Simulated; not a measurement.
Reactions of `[F][AlH][CH2]S`.

Gas-phase electronic energies from the program, PBE0-D4/def2-TZVP geometries. CCSD(T)/CBS adds triple-zeta CCSD(T) − MP2 to the extrapolated MP2 energy (def2 sets, frozen cores). This one scheme is used for every species. DFT in def2-TZVPP. Elements past krypton have def2 core potentials. For I outer-core shells are correlated without core-valence functions, which leaves a few kJ/mol of doubt a bond. One conformer a species, not always the lowest. Close contacts that the SMILES don't draw, and that count in the energies: S···Al 2.50 Å in `[CH3][AlH][CH2]S`; Al···F 2.00 Å in `FC[S][AlH2]`; Al···F 1.96 Å in `FC[S][AlH][F]`.

| reaction | HF/CBS(def2) (eV) | r2SCAN-D4 (eV) | PBE-D4 (eV) | ωB97M-V (eV) |
| --- | --- | --- | --- | --- |
| `[F][AlH][CH2]S` + `C=N` → `N=[CH][AlH][F]` + CH₃SH | 0.07 | 0.07 | 0.05 | 0.08 |
| `[F][AlH][CH2]S` + `COB(O)F` → `O[B](F)[AlH][F]` + `COCS` | 2.45 | 2.23 | 2.01 | 2.27 |
| `[F][AlH][CH2]S` + CH₄ → `[CH3][AlH][CH2]S` + H–F | 2.16 | 1.76 | 1.65 | 1.79 |
| `[F][AlH][CH2]S` + `C[Si](F)(F)I` → `[CH3][AlH][CH2]S` + `F[Si](F)(F)I` | 0.53 | 0.34 | 0.38 | 0.41 |
| `[F][AlH][CH2]S` + CH₃NH₂ → `C[NH][AlH][F]` + CH₃SH | -1.10 | -1.05 | -0.97 | -1.01 |
| `[F][AlH][CH2]S` + `[SiH3]NP` → `[F][AlH][PH2]` + `[SiH3]NCS` | 0.14 | -0.04 | -0.11 | 0.08 |
| `[F][AlH][CH2]S` → `FC[S][AlH2]` | 1.56 | 1.46 | 1.44 | 1.47 |
| `[F][AlH][CH2]S` + `O=CO` → `O=COCS` + `[F][AlH2]` | 0.72 | 0.82 | 0.82 | 0.82 |
| `[F][AlH][CH2]S` + `FCS` → `FC[S][AlH][F]` + CH₃SH | -1.35 | -1.39 | -1.26 | -1.35 |
| `[F][AlH][CH2]S` + `CN[SiH3]` → `C[N]([SiH3])[AlH][F]` + CH₃SH | -1.09 | -1.09 | -1.01 | -1.06 |

Give the CCSD(T)/CBS values in the same order. (Best estimate.)

Computed: 0.08, 2.26, 1.79, 0.43, -1.03, 0.02, 1.56, 0.83, -1.38, -1.09 eV.

Largest T1 diagnostic: 0.016, for `O=CO`.

Wall-clock times of runs on species here (2 to 12 atoms): PBE-D4/def2-TZVPP single point (25 runs), 0.2 to 4.6 s each; r2SCAN-D4/def2-TZVPP single point (25 runs), 0.5 to 9.5 s each; PBE0-D4/def2-TZVP relaxation (25 runs), 0.76 to 76 s each; PBE0-D4/def2-TZVP vibrational analysis (22 runs), 1.2 s to 3.6 min each. They ran on 2 to 4 threads of various AMD EPYC, Arm Neoverse and Intel Xeon processors (where recorded). Some hosts were shared, and the program was a development build.
